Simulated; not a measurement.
`CCB[SeH]` + NH₃ → `NB[SeH]` + `CC`  (ligand exchange at a B–C bond)

Isolated molecules relaxed with PBE0-D4/def2-TZVP; ΔE leaves out vibrations. CCSD(T)/CBS is the MP2 limit (def2-TZVPP, def2-QZVPP) plus CCSD(T) − MP2 in def2-TZVPP, frozen cores. This one scheme is used for every species. DFT in def2-TZVPP. B3LYP here is the variant with VWN-RPA as its local correlation; programs differ in this. For Se outer-core shells are correlated without core-valence functions, which leaves a few kJ/mol of doubt a bond. Scalar relativity is left out up to krypton. Each species was taken in one conformer, which may not be the lowest.

`CCB[SeH]`:

```xyz
11

C    -0.875   -1.128    0.493
C    -0.030    0.147    0.501
B     0.157    0.791   -0.906
Se    1.784    1.548   -1.575
H    -0.383   -1.925   -0.069
H    -1.050   -1.499    1.505
H    -1.848   -0.953    0.027
H     0.922   -0.024    1.013
H    -0.552    0.912    1.097
H    -0.752    0.880   -1.681
H     2.627    1.251   -0.405
```

NH₃:

Z-matrix (Å, degrees):
```
N
H 1 1.013
H 1 1.013 2 107.1
H 1 1.013 2 107.1 3 -114.5
```

`NB[SeH]`:

Z-matrix (Å, degrees):
```
N
B 1 1.389
H 1 1.006 2 124.5
H 1 1.005 2 121.8 3 180.0
Se 2 1.956 1 120.2 3 -0.0
H 2 1.192 1 120.2 3 180.0
H 5 1.464 2 94.6 1 -180.0
```

`CC`:

Z-matrix (Å, degrees):
```
C
C 1 1.519
H 1 1.093 2 111.4
H 1 1.093 2 111.4 3 120.0
H 1 1.093 2 111.4 3 -120.0
H 2 1.093 1 111.4 3 180.0
H 2 1.093 1 111.4 3 -60.0
H 2 1.093 1 111.4 3 60.0
```

```
             level  ΔE (kJ/mol)  difference from CCSD(T)/CBS
            PBE-D4       -114.1                         -1.9
         r2SCAN-D4       -117.7                         -5.5
           PBE0-D4       -115.8                         -3.6
          B3LYP-D4       -119.7                         -7.5
           ωB97X-V       -117.5                         -5.3
           ωB97M-V       -118.0                         -5.8
            B2PLYP       -120.8                         -8.6
               PBE       -116.8                         -4.6
            r2SCAN       -118.7                         -6.5
              PBE0       -118.3                         -6.1
             B3LYP       -123.9                        -11.7
     HF/def2-TZVPP       -126.5                        -14.3
    MP2/def2-TZVPP       -115.1                         -2.9
SCS-MP2/def2-TZVPP       -117.1                         -4.9
   CCSD/def2-TZVPP       -115.3                         -3.1
CCSD(T)/def2-TZVPP       -113.7                         -1.5
     HF/def2-QZVPP       -126.4                        -14.2
    MP2/def2-QZVPP       -114.2                         -2.0
SCS-MP2/def2-QZVPP       -116.3                         -4.1
      HF/CBS(def2)       -126.4                        -14.2
     MP2/CBS(def2)       -113.7                         -1.5
    CCSD/CBS(def2)       -113.8                         -1.6
       CCSD(T)/CBS       -112.2                            0
```

Largest T1 diagnostic among the species: 0.011.

The D4 term adds +4.1 kJ/mol with B3LYP and +2.6 kJ/mol with PBE0; it sums over pairs of atoms, weighted by their polarisabilities, and B3LYP, whose exchange is more repulsive, gets the larger term. In def2-TZVPP, CCSD(T) changes the Hartree–Fock value by +12.9 kJ/mol (the triples alone add +1.6 kJ/mol) and MP2 changes it by +11.4 kJ/mol.

CCSD(T)/CBS has its own doubt, a few kJ/mol and more with outer-core shells, so smaller differences from it don't rank the levels.

Wall-clock times of runs on species here (4 to 11 atoms): PBE-D4/def2-TZVPP single point (4 runs), 0.75 to 2.5 s each on 2 to 4 threads; B97M-V/def2-TZVPP single point (3 runs), 1.2 to 7.5 s each on 2 threads; r2SCAN-D4/def2-TZVPP single point (4 runs), 1.1 to 4.5 s each on 2 to 4 threads; PBE0-D4/def2-TZVP relaxation (4 runs), 2.4 to 18 s each on 2 to 4 threads; MP2/def2-QZVPP single point (2 runs), 18 to 23 s each on 2 to 4 threads; CCSD(T)/def2-QZVPP single point (2 runs), 10 s to 4.8 min each on 2 threads. They ran on AMD EPYC 7R13 or Arm Neoverse V1 (where recorded). Some hosts were shared, and the program was a development build.
